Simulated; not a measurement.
Harmonic frequencies (cm⁻¹) at PBE0-D4/def2-TZVP from the program: 24, 53, 75, 84, 99, 168, 203, 325, 341, 362, 365, 437, 478, 520, 584, 620, 665, 717, 770, 857, 883, 916, 924, 936, 943, 994, 1098, 1100, 1236, 1434, 1584, 2186, 2204, 2209, 2219, 2222, 3070, 3088, 3121.

Each molecule was computed in one conformer, which needn't be the lowest.

**Question.** Which molecule is it?
A. `[SiH3][SiH]1BC1`
B. `[SiH3][SiH2][C]1=C[CH2][Ga]1[Cl]`
C. `CCC[CH](Cl)[InH2]`
D. `C[BH][SnH2][GaH2]`

**Answer.** B.

Wall-clock times of runs on species here: PBE0-D4/def2-TZVP vibrational analysis (4 runs), 1.9 to 3.1 min each. They ran on 2 threads of AMD EPYC 7R13 or Arm Neoverse V2, plus one NVIDIA H100 GPU for 3 of the runs. Shared hosts and GPUs; development build.
